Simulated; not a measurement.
Species: neutral protactinium. Configuration: [Rn] 5f2 6d1 7s2.

Calculated with a radial shooting solver on a logarithmic mesh with Libxc functionals: scalar-relativistic Kohn-Sham, r2SCAN, spin-polarised, spherical densities, finite nucleus; open shells are filled with parallel spins first (spin-orbit coupling, left out, can overturn this in heavy ions); meta-GGA in the generalised Kohn-Sham scheme; Fermi nuclear charge, rms radius 5.6995 fm.

Energy parts (eV):
| part | energy |
|---|---|
| total | -739981.89 |
| kinetic | 865378.43 |
| electron-nucleus | -1868811.18 |
| Hartree | 276049.11 |
| exchange-correlation | -12598.25 |

Orbitals (lengths in bohr, moments of r in powers of bohr):
orbital  occ.  eigenvalue (eV)   <1/r>
1s down     1        -113017.3   120.2
1s up       1        -113017.3   120.2
2s up       1        -21079.86   28.35
2s down     1        -21079.85   28.35
2p up       3        -17585.29   23.82
2p down     3        -17585.28   23.82
3s up       1        -5316.462   10.47
3s down     1        -5316.247   10.47
3p up       3        -4339.910   9.190
3p down     3        -4339.687   9.191
3d up       5        -3473.923   8.528
3d down     5        -3473.749   8.528
4s up       1        -1353.057   4.558
4s down     1        -1352.938   4.558
4p up       3        -1032.688   4.027
4p down     3        -1032.604   4.027
4d up       5        -702.9062   3.635
4d down     5        -702.8059   3.635
4f up       7        -352.1723   3.285
4f down     7        -351.9765   3.285
5s up       1        -299.1264   2.033
5s down     1        -298.4418   2.036
5p up       3        -201.2090   1.759
5p down     3        -200.2339   1.763
5d up       5         -95.5098   1.455
5d down     5         -94.2053   1.459
6s up       1         -47.3343  0.8673
6s down     1         -45.9227  0.8646
6p up       3         -23.7286  0.6923
6p down     3         -22.3754  0.6912
7s up       1          -4.4951  0.3079
7s down     1          -3.8483  0.2855
6d up       1          -2.7352  0.4019
5f up       2          -2.7029  0.8549
6d down     0          -1.5918  0.3761
5f down     0          -1.0636  0.8500

The highest occupied level is 5f up at -2.703 eV. The density falls to 0.001 e/bohr^3 at r = 5.45 bohr. Spin moment in Bohr magnetons: 3.

The calculation behind this took 0.22 s of wall time on one thread (processor not recorded).
